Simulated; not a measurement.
Reactions of `OC(O)[SiH3]`.

Isolated molecules relaxed with PBE0-D4/def2-TZVP; ΔE leaves out vibrations. CCSD(T)/CBS adds triple-zeta CCSD(T) − MP2 to the extrapolated MP2 energy (def2 sets, frozen cores). This one scheme is used for every species, atoms too. DFT in def2-TZVPP. Open shells (•) are unrestricted, without spin–orbit coupling. Spin–orbit coupling would lower the free atoms: a little for C, O, Si. Elements past krypton have def2 core potentials. For In, Se outer-core shells are correlated without core-valence functions, so the limit isn't a true one: a few kJ/mol of doubt a bond, and 10 to 20 or more in all where bonds break to atoms. Scalar relativity is left out up to krypton. Each species was taken in one conformer, which may not be the lowest.

```tsv
reaction	r2SCAN-D4 (kJ/mol)	B2PLYP (kJ/mol)	CCSD(T)/CBS(def2) (kJ/mol)
`OC(O)[SiH3]` → `OCO` + `[SiH2]`	227	201	206
`OC(O)[SiH3]` + `C[SiH2]C[SiH2]Cl` → `C[SiH2]C(O)O` + `[SiH3]C[SiH2]Cl`	-1	0	0
`OC(O)[SiH3]` + `[OH][In]([Cl])[O][SiH3]` → `[SiH3][O][In]([Cl])[O][SiH3]` + `OCO`	-124	-133	-131
`OC(O)[SiH3]` + `C[SeH]` → `C[Se]C(O)O` + SiH₄	1	4	3
`OC(O)[SiH3]` → C• + 6 H• + 2 O• + Si•	3444	3400	3455
`OC(O)[SiH3]` + `NC(N)S` → `NC(N)([SiH3])S` + `OCO`	-8	-4	-8
```

Largest T1 diagnostic: 0.015, for `[OH][In]([Cl])[O][SiH3]`.

Wall times of runs on species here (3 to 14 atoms): PBE0-D4/def2-TZVPP single point (13 runs), 0.25 to 18 s each on 2 to 4 threads, plus one NVIDIA H100 GPU for one of the runs; PBE0-D4/def2-TZVP vibrational analysis (8 runs), 0.9 s to 4.5 min each on 2 to 4 threads. They ran on various AMD EPYC, Arm Neoverse and Intel Xeon processors (where recorded). Some hosts and some GPUs were shared, and the program was a development build.
